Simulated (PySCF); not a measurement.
B3LYP has the VWN-RPA correlation part, as in Gaussian. 

Calculation: B3LYP-D3(BJ)/def2-TZVP // PBE0-D4/def2-TZVP run with PySCF 2.14.0.

```python
import json, numpy as np
from pyscf import gto, dft
from fastk import lowrank_exchange
atoms = """
B     -0.474834     1.454071    -0.527955
B      0.000430     0.000745    -0.000070
B     -1.094725    -1.158007     0.273538
B      1.570127    -0.295846     0.254488
H     -0.751110     2.321341     0.248987
H     -0.556108     1.676750    -1.700961
H     -1.408279    -1.914593    -0.599032
H     -1.603302    -1.270180     1.350976
H      2.061641    -0.084810     1.324999
H      2.256159    -0.729472    -0.624972
"""
def scf(charge, spin, dm0=None):
    mol = gto.M(atom=atoms, basis='def2-tzvp', ecp={}, charge=charge, spin=spin, verbose=4, max_memory=5040)
    mf = dft.KS(mol, xc='b3lyp').density_fit(auxbasis="def2-universal-jkfit")
    mf.disp = 'd3bj'
    mf.grids.level = 3
    mf.conv_tol = 1e-8
    mf.max_cycle = 60
    mf.kernel(dm0)
    if not mf.converged:
        mf = mf.newton().run(mf.mo_coeff, mf.mo_occ).undo_soscf()
    return mf
mf = scf(0, 0)
lowrank_exchange(mf)  # same exchange matrices as the stock routine, built faster for response steps
e, occ = np.ravel(mf.mo_energy), np.ravel(mf.mo_occ)
ev = 27.211386245988
occupied, empty = np.sort(e[occ > 0]) * ev, np.sort(e[occ == 0]) * ev
print("highest occupied levels (eV):", np.round(occupied[-6:], 3))
print("lowest empty levels (eV):", np.round(empty[:6], 3))
res = dict(converged=bool(mf.converged), energy=mf.e_tot, dispersion=float(mf.get_dispersion()) if mf.do_disp() else 0.0, nlc=bool(mf.do_nlc()), nao=mf.mol.nao, cycles=mf.cycles,
           occupied=occupied[-8:].tolist(), empty=empty[:8].tolist(), dipole=mf.dip_moment().tolist(), s2=float(mf.spin_square()[0]),
           mulliken=mf.mulliken_pop(verbose=3)[1].tolist(), meta_lowdin=mf.mulliken_meta(verbose=3)[1].tolist())
mf.grids = dft.gen_grid.Grids(mf.mol).set(level=1).build()  # coarser grid for the response steps
for singlet, n in ((True, 6), (False, 3)):
    td = mf.TDA(); td.singlet = singlet; td.nstates = n; td.conv_tol = 1e-4; td.kernel(); td.analyze(verbose=3)
    res["singlets" if singlet else "triplets"] = dict(e=(td.e * ev).tolist(), converged=np.ravel(td.converged).tolist(), f=td.oscillator_strength().tolist() if singlet else None)
dm = mf.make_rdm1()
res["vertical"] = []
for charge, spin in [(1, 1)]:
    ion = scf(charge, spin, np.array([dm / 2, dm / 2]) if dm.ndim == 2 else dm.sum(0))
    res["vertical"].append(dict(charge=charge, spin=spin, energy=ion.e_tot, converged=bool(ion.converged), s2=float(ion.spin_square()[0]), homo=float(np.ravel(ion.mo_energy)[np.ravel(ion.mo_occ) > 0].max() * ev)))
json.dump(res, open("result.json", "w"))
```

Output (fastk is a local helper that only speeds up exchange builds; the second block of atomic charges is the meta-Löwdin one):

```
nuclear repulsion = 69.8402905617055
number of shells = 68
number of NR pGTOs = 232
number of NR cGTOs = 160
basis = def2-tzvp
ecp = {}

******** <class 'pyscf.df.df_jk.DFRKS'> ********
method = DFRKS
initial guess = minao
damping factor = 0
level_shift factor = 0
DIIS = <class 'pyscf.scf.diis.CDIIS'>
diis_start_cycle = 1
diis_space = 8
diis_damp = 0
SCF conv_tol = 1e-08
SCF conv_tol_grad = None
SCF max_cycles = 60
direct_scf = False
XC library pyscf.dft.libxc version 7.1.2
    S. Lehtola, C. Steigemann, M. J. T. Oliveira, and M. A. L. Marques,  SoftwareX 7, 1–5 (2018)
XC functionals = b3lyp
    P. J. Stephens, F. J. Devlin, C. F. Chabalowski, and M. J. Frisch,  J. Phys. Chem. 98, 11623 (1994)
radial grids:
    Treutler-Ahlrichs [JCP 102, 346 (1995); DOI:10.1063/1.469408] (M4) radial grids

becke partition: Becke, JCP 88, 2547 (1988); DOI:10.1063/1.454033
grids dens level: 3
symmetrized grids: False
small_rho_cutoff = 0
Initial guess from minao.
tot grids = 115032
******** <class 'pyscf.df.df.DF'> ********
auxbasis = def2-universal-jkfit
Calc dispersion correction with DFTD3.
Parameters: xc=b3lyp, version=d3bj, atm=False
init E= -102.879674591626
  HOMO = -0.347063866674976  LUMO = -0.142004045105839  gap/eV = 5.57996
cycle= 1 E= -102.948738850848  delta_E= -0.0691  |g|= 0.248  |ddm|= 2.45
  HOMO = -0.253487359679633  LUMO = -0.0492665968617346  gap/eV = 5.55713
cycle= 2 E= -102.954976856029  delta_E= -0.00624  |g|= 0.213  |ddm|= 0.599
  HOMO = -0.310447821873511  LUMO = -0.0806460760855444  gap/eV = 6.25322
cycle= 3 E= -102.971754853977  delta_E= -0.0168  |g|= 0.0343  |ddm|= 0.229
  HOMO = -0.307929483027266  LUMO = -0.0801858734819967  gap/eV = 6.19722
cycle= 4 E= -102.972167699115  delta_E= -0.000413  |g|= 0.00802  |ddm|= 0.0384
  HOMO = -0.307248684170168  LUMO = -0.0790477064860402  gap/eV = 6.20966
cycle= 5 E= -102.972188666545  delta_E= -2.1e-05  |g|= 0.00115  |ddm|= 0.00895
  HOMO = -0.307283252241822  LUMO = -0.0791182094328446  gap/eV = 6.20869
cycle= 6 E= -102.972189046959  delta_E= -3.8e-07  |g|= 8.33e-05  |ddm|= 0.00203
  HOMO = -0.307269649415237  LUMO = -0.0791066251240805  gap/eV = 6.20863
cycle= 7 E= -102.972189050722  delta_E= -3.76e-09  |g|= 1.22e-05  |ddm|= 0.000215
  HOMO = -0.307267411190475  LUMO = -0.0791056577662131  gap/eV = 6.20860
Extra cycle  E= -102.97218905082  delta_E= -9.78e-11  |g|= 7.17e-06  |ddm|= 3.33e-05
converged SCF energy = -102.97218905082
highest occupied levels (eV): [-10.899 -10.396  -9.653  -9.653  -8.364  -8.361]
lowest empty levels (eV): [-2.153 -2.148 -1.391 -0.534  1.552  2.259]
Calc dispersion correction with DFTD3.
Parameters: xc=b3lyp, version=d3bj, atm=False
Dipole moment(X, Y, Z, Debye):  0.00046, -0.00062,  0.00040
 ** Mulliken atomic charges  **
charge of    0B =     -0.02440
charge of    1B =     -0.02638
charge of    2B =     -0.02477
charge of    3B =     -0.02447
charge of    4H =      0.01668
charge of    5H =      0.01664
charge of    6H =      0.01670
charge of    7H =      0.01666
charge of    8H =      0.01666
charge of    9H =      0.01668
 ** Mulliken atomic charges  **
charge of    0B =     -0.05004
charge of    1B =     -0.07783
charge of    2B =     -0.04989
charge of    3B =     -0.05001
charge of    4H =      0.03796
charge of    5H =      0.03797
charge of    6H =      0.03796
charge of    7H =      0.03796
charge of    8H =      0.03796
charge of    9H =      0.03796
tot grids = 35552

******** <class 'pyscf.tdscf.rks.TDA'> for <class 'pyscf.df.df_jk.DFRKS'> ********
nstates = 6 singlet
deg_eia_thresh = 1.000e-03
wfnsym = None
conv_tol = 0.0001
eigh lindep = 1e-12
eigh level_shift = 0
eigh max_cycle = 100

Excitation energies (eV)
[4.76879535 5.22633081 5.47688628 5.47817068 5.59011157 5.59303271]

** Singlet excitation energies and oscillator strengths **
Excited State   1:      4.76880 eV    259.99 nm  f=0.0000
Excited State   2:      5.22633 eV    237.23 nm  f=0.0000
Excited State   3:      5.47689 eV    226.38 nm  f=0.0537
Excited State   4:      5.47817 eV    226.32 nm  f=0.0538
Excited State   5:      5.59011 eV    221.79 nm  f=0.0000
Excited State   6:      5.59303 eV    221.68 nm  f=0.0000

******** <class 'pyscf.tdscf.rks.TDA'> for <class 'pyscf.df.df_jk.DFRKS'> ********
nstates = 3 triplet
deg_eia_thresh = 1.000e-03
wfnsym = None
conv_tol = 0.0001
eigh lindep = 1e-12
eigh level_shift = 0
eigh max_cycle = 100

Excitation energies (eV)
[4.21466044 4.46338036 4.4640419 ]

** Triplet excitation energies and oscillator strengths **
Excited State   1:      4.21466 eV    294.17 nm  f=0.0000
Excited State   2:      4.46338 eV    277.78 nm  f=0.0000
Excited State   3:      4.46404 eV    277.74 nm  f=0.0000

nuclear repulsion = 69.8402905617055
number of shells = 68
number of NR pGTOs = 232
number of NR cGTOs = 160
basis = def2-tzvp
ecp = {}

******** <class 'pyscf.df.df_jk.DFUKS'> ********
method = DFUKS
initial guess = minao
damping factor = 0
level_shift factor = 0
DIIS = <class 'pyscf.scf.diis.CDIIS'>
diis_start_cycle = 1
diis_space = 8
diis_damp = 0
SCF conv_tol = 1e-08
SCF conv_tol_grad = None
SCF max_cycles = 60
direct_scf = False
number electrons alpha = 13  beta = 12
XC library pyscf.dft.libxc version 7.1.2
    S. Lehtola, C. Steigemann, M. J. T. Oliveira, and M. A. L. Marques,  SoftwareX 7, 1–5 (2018)
XC functionals = b3lyp
    P. J. Stephens, F. J. Devlin, C. F. Chabalowski, and M. J. Frisch,  J. Phys. Chem. 98, 11623 (1994)
radial grids:
    Treutler-Ahlrichs [JCP 102, 346 (1995); DOI:10.1063/1.469408] (M4) radial grids

becke partition: Becke, JCP 88, 2547 (1988); DOI:10.1063/1.454033
grids dens level: 3
symmetrized grids: False
small_rho_cutoff = 0
tot grids = 115032
******** <class 'pyscf.df.df.DF'> ********
auxbasis = def2-universal-jkfit
Calc dispersion correction with DFTD3.
Parameters: xc=b3lyp, version=d3bj, atm=False
init E= -102.97218905082
  alpha nocc = 13  HOMO = -0.307270022138774  LUMO = -0.0791069001906482

WARN: beta  nocc = 12  HOMO -0.307370667079357 >= LUMO -0.307270022138773

WARN: HOMO -0.307270022138774 >= LUMO -0.307270022138773

cycle= 1 E= -102.535989443451  delta_E= 0.436  |g|= 0.224  |ddm|= 0.406
  alpha nocc = 13  HOMO = -0.577184740947903  LUMO = -0.359750719235194
  beta  nocc = 12  HOMO = -0.575491998776916  LUMO = -0.562464348033359
  HOMO = -0.575491998777  LUMO = -0.562464348033  gap/eV = 0.35450
cycle= 2 E= -102.529865783784  delta_E= 0.00612  |g|= 0.26  |ddm|= 0.472
  alpha nocc = 13  HOMO = -0.551117114269918  LUMO = -0.302768849016894
  beta  nocc = 12  HOMO = -0.543216735110953  LUMO = -0.486622962771357
  HOMO = -0.543216735111  LUMO = -0.486622962771  gap/eV = 1.53999
cycle= 3 E= -102.580246247673  delta_E= -0.0504  |g|= 0.0329  |ddm|= 0.227
  alpha nocc = 13  HOMO = -0.54604997041527  LUMO = -0.295055673823028
  beta  nocc = 12  HOMO = -0.53823442371853  LUMO = -0.477243114328887
  HOMO = -0.538234423719  LUMO = -0.477243114329  gap/eV = 1.65966
cycle= 4 E= -102.580926810106  delta_E= -0.000681  |g|= 0.0115  |ddm|= 0.0391
  alpha nocc = 13  HOMO = -0.545485905035621  LUMO = -0.294413068052069
  beta  nocc = 12  HOMO = -0.538172175463307  LUMO = -0.475428465221041
  HOMO = -0.538172175463  LUMO = -0.475428465221  gap/eV = 1.70734
cycle= 5 E= -102.580995842451  delta_E= -6.9e-05  |g|= 0.0083  |ddm|= 0.0176
  alpha nocc = 13  HOMO = -0.545458581745489  LUMO = -0.295177729046138
  beta  nocc = 12  HOMO = -0.538201359043326  LUMO = -0.475190859745858
  HOMO = -0.538201359043  LUMO = -0.475190859746  gap/eV = 1.71460
cycle= 6 E= -102.5810512685  delta_E= -5.54e-05  |g|= 0.00173  |ddm|= 0.00774
  alpha nocc = 13  HOMO = -0.545886992311628  LUMO = -0.295140408773419
  beta  nocc = 12  HOMO = -0.538682206608735  LUMO = -0.47514331648919
  HOMO = -0.538682206609  LUMO = -0.475143316489  gap/eV = 1.72898
cycle= 7 E= -102.581054639348  delta_E= -3.37e-06  |g|= 0.000819  |ddm|= 0.00284
  alpha nocc = 13  HOMO = -0.545797962584229  LUMO = -0.295224043996142
  beta  nocc = 12  HOMO = -0.53863165106495  LUMO = -0.475155618677814
  HOMO = -0.538631651065  LUMO = -0.475155618678  gap/eV = 1.72727
cycle= 8 E= -102.581055494172  delta_E= -8.55e-07  |g|= 0.000406  |ddm|= 0.00114
  alpha nocc = 13  HOMO = -0.545852548020059  LUMO = -0.29525270544562
  beta  nocc = 12  HOMO = -0.538677942138071  LUMO = -0.475159861589786
  HOMO = -0.538677942138  LUMO = -0.47515986159  gap/eV = 1.72842
cycle= 9 E= -102.581056097656  delta_E= -6.03e-07  |g|= 0.0003  |ddm|= 0.00112
  alpha nocc = 13  HOMO = -0.545866584520528  LUMO = -0.295261523883778
  beta  nocc = 12  HOMO = -0.538674379008016  LUMO = -0.475153822248833
  HOMO = -0.538674379008  LUMO = -0.475153822249  gap/eV = 1.72848
cycle= 10 E= -102.581056829526  delta_E= -7.32e-07  |g|= 0.000292  |ddm|= 0.00148
  alpha nocc = 13  HOMO = -0.545875821943125  LUMO = -0.295264307113807
  beta  nocc = 12  HOMO = -0.538672680618646  LUMO = -0.475149535091981
  HOMO = -0.538672680619  LUMO = -0.475149535092  gap/eV = 1.72855
cycle= 11 E= -102.581057200406  delta_E= -3.71e-07  |g|= 0.000291  |ddm|= 0.000755
  alpha nocc = 13  HOMO = -0.545900589216402  LUMO = -0.295278089869202
  beta  nocc = 12  HOMO = -0.538678109487989  LUMO = -0.475150979649587
  HOMO = -0.538678109488  LUMO = -0.47515097965  gap/eV = 1.72866
cycle= 12 E= -102.581057933542  delta_E= -7.33e-07  |g|= 0.000291  |ddm|= 0.00149
  alpha nocc = 13  HOMO = -0.545456963113713  LUMO = -0.295123003606551
  beta  nocc = 12  HOMO = -0.538753565412724  LUMO = -0.475062359973878
  HOMO = -0.538753565413  LUMO = -0.475062359974  gap/eV = 1.73313
cycle= 13 E= -102.581045721192  delta_E= 1.22e-05  |g|= 0.000401  |ddm|= 0.0254
  alpha nocc = 13  HOMO = -0.545427254634025  LUMO = -0.295110351244196
  beta  nocc = 12  HOMO = -0.538756459583098  LUMO = -0.47506736701852
  HOMO = -0.538756459583  LUMO = -0.475067367019  gap/eV = 1.73307
cycle= 14 E= -102.581044697202  delta_E= 1.02e-06  |g|= 0.000377  |ddm|= 0.00229
  alpha nocc = 13  HOMO = -0.545064062699347  LUMO = -0.295027752795492
  beta  nocc = 12  HOMO = -0.538897075550381  LUMO = -0.474904947894771
  HOMO = -0.53889707555  LUMO = -0.474904947895  gap/eV = 1.74131
cycle= 15 E= -102.581036280418  delta_E= 8.42e-06  |g|= 0.000754  |ddm|= 0.0186
  alpha nocc = 13  HOMO = -0.545073773206432  LUMO = -0.295035242239573
  beta  nocc = 12  HOMO = -0.538900081086311  LUMO = -0.474902948396299
  HOMO = -0.538900081086  LUMO = -0.474902948396  gap/eV = 1.74145
cycle= 16 E= -102.581036630139  delta_E= -3.5e-07  |g|= 0.000758  |ddm|= 0.000885
  alpha nocc = 13  HOMO = -0.545144533660224  LUMO = -0.295169789663105
  beta  nocc = 12  HOMO = -0.539108304001381  LUMO = -0.474683046572595
  HOMO = -0.539108304001  LUMO = -0.474683046573  gap/eV = 1.75310
cycle= 17 E= -102.581042400987  delta_E= -5.77e-06  |g|= 0.00118  |ddm|= 0.0155
  alpha nocc = 13  HOMO = -0.543024525731697  LUMO = -0.295153274578415
  beta  nocc = 12  HOMO = -0.540921270608254  LUMO = -0.472760341940699
  HOMO = -0.540921270608  LUMO = -0.472760341941  gap/eV = 1.85475
cycle= 18 E= -102.580981904631  delta_E= 6.05e-05  |g|= 0.00578  |ddm|= 0.0977
  alpha nocc = 13  HOMO = -0.543131381190431  LUMO = -0.295125365910092
  beta  nocc = 12  HOMO = -0.540757995325827  LUMO = -0.472940022111322
  HOMO = -0.540757995326  LUMO = -0.472940022111  gap/eV = 1.84542
cycle= 19 E= -102.580985830187  delta_E= -3.93e-06  |g|= 0.00543  |ddm|= 0.00505
  alpha nocc = 13  HOMO = -0.54329002560241  LUMO = -0.295082892545875
  beta  nocc = 12  HOMO = -0.540551687636942  LUMO = -0.473159816935672
  HOMO = -0.540551687637  LUMO = -0.473159816936  gap/eV = 1.83383
cycle= 20 E= -102.580991667846  delta_E= -5.84e-06  |g|= 0.00491  |ddm|= 0.00305
  alpha nocc = 13  HOMO = -0.544601449276159  LUMO = -0.294785165101672
  beta  nocc = 12  HOMO = -0.538860313032232  LUMO = -0.474938731299938
  HOMO = -0.538860313032  LUMO = -0.4749387313  gap/eV = 1.73939
cycle= 21 E= -102.581019469845  delta_E= -2.78e-05  |g|= 0.000773  |ddm|= 0.0279
  alpha nocc = 13  HOMO = -0.544194234151662  LUMO = -0.294846924550289
  beta  nocc = 12  HOMO = -0.539328561659117  LUMO = -0.47443397096267
  HOMO = -0.539328561659  LUMO = -0.474433970963  gap/eV = 1.76587
cycle= 22 E= -102.581012637038  delta_E= 6.83e-06  |g|= 0.00195  |ddm|= 0.0357
  alpha nocc = 13  HOMO = -0.544311652556318  LUMO = -0.294820410552927
  beta  nocc = 12  HOMO = -0.539181347358782  LUMO = -0.474590955248111
  HOMO = -0.539181347359  LUMO = -0.474590955248  gap/eV = 1.75759
cycle= 23 E= -102.581013987501  delta_E= -1.35e-06  |g|= 0.00158  |ddm|= 0.00211
  alpha nocc = 13  HOMO = -0.54474652330868  LUMO = -0.294699808592373
  beta  nocc = 12  HOMO = -0.538589300842111  LUMO = -0.47520630102623
  HOMO = -0.538589300842  LUMO = -0.475206301026  gap/eV = 1.72474
cycle= 24 E= -102.581016619441  delta_E= -2.63e-06  |g|= 0.000131  |ddm|= 0.00354
  alpha nocc = 13  HOMO = -0.544781513770858  LUMO = -0.294694799538195
  beta  nocc = 12  HOMO = -0.538551993587442  LUMO = -0.475252618138287
  HOMO = -0.538551993587  LUMO = -0.475252618138  gap/eV = 1.72246
cycle= 25 E= -102.581016622663  delta_E= -3.22e-09  |g|= 3.07e-05  |ddm|= 0.00114
  alpha nocc = 13  HOMO = -0.544792016761893  LUMO = -0.29468808678554
  beta  nocc = 12  HOMO = -0.538543344815173  LUMO = -0.475258751643564
  HOMO = -0.538543344815  LUMO = -0.475258751644  gap/eV = 1.72206
Extra cycle  E= -102.581016623227  delta_E= -5.64e-10  |g|= 2.76e-05  |ddm|= 6.44e-05
converged SCF energy = -102.581016623227  <S^2> = 0.75682643  2S+1 = 2.0068148
```

Cost: around 70 core-seconds (rough).
